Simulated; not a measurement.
The numbers below are computed, except where a source is named.
All-electron atom: Db XIV in [Rn] 5f6 (the NIST ground configuration).

Level of theory: Dirac Kohn-Sham, PBE, spin-unpolarised, spherical densities, finite nucleus; open shells fill j = l - 1/2 first; Fermi nuclear charge, rms radius 5.96 fm (estimated from 0.836 A^(1/3) + 0.57 fm) (a radial shooting solver on a logarithmic mesh with Libxc functionals).

Energy parts (eV):
total: -1079376.12
kinetic: 1444421.53
electron-nucleus: -2876056.85
Hartree: 368743.28
exchange-correlation: -16484.08

Orbitals (lengths in bohr, moments of r in powers of bohr; r(max) is where P^2 peaks):
orbital	occ.	eigenvalue (eV)	r(max)	<1/r>	<r^4>
1s1/2	2	-161338.3	0.006218	159.1	9.347e-08
2s1/2	2	-32002.98	0.03911	41.68	0.00001174
2p1/2	2	-31081.45	0.02654	41.90	6.346e-06
2p3/2	4	-23511.29	0.03734	26.61	0.00001576
3s1/2	2	-8608.767	0.1116	14.85	0.0004182
3p1/2	2	-8169.990	0.1021	14.82	0.0003433
3p3/2	4	-6366.780	0.1232	10.75	0.0006622
3d3/2	4	-5679.155	0.09371	10.65	0.0004047
3d5/2	6	-5347.370	0.09904	9.960	0.0004820
4s1/2	2	-2553.471	0.2470	6.363	0.007976
4p1/2	2	-2344.533	0.2416	6.268	0.007813
4p3/2	4	-1843.371	0.2808	4.879	0.01384
4d3/2	4	-1515.953	0.2669	4.709	0.01347
4d5/2	6	-1429.782	0.2774	4.466	0.01557
4f5/2	6	-999.3184	0.2291	4.242	0.01352
4f7/2	8	-974.6390	0.2336	4.151	0.01447
5s1/2	2	-808.1624	0.4961	2.936	0.1194
5p1/2	2	-718.1092	0.5032	2.833	0.1329
5p3/2	4	-578.8587	0.5772	2.308	0.2295
5d3/2	4	-445.5311	0.6011	2.117	0.3076
5d5/2	6	-424.2521	0.6223	2.023	0.3534
6s1/2	2	-306.6418	0.9677	1.399	1.667
6p1/2	2	-272.5048	1.012	1.317	2.065
5f5/2	6	-267.2246	0.6780	1.698	0.6814
5f7/2	0	-262.6803	0.6891	1.666	0.7250
6p3/2	4	-235.6273	1.154	1.117	3.376
6d3/2	0	-187.9379	1.285	0.9838	5.475
6d5/2	0	-182.6561	1.325	0.9521	6.112
7s1/2	0	-158.4538	1.783	0.7678	15.93

The highest occupied level is 6p3/2 at -235.63 eV. The configuration is held as typed, so some empty levels lie below it. Summed over all electrons, <r^2> = 25.87 bohr^2, which gives a Langevin (diamagnetic) susceptibility term of -20.5 x 10^-6 cm^3/mol. The electron density at the nucleus is 1.878e+07 e/bohr^3.

The run behind this took 0.2 s (wall time) on one thread (processor not recorded).
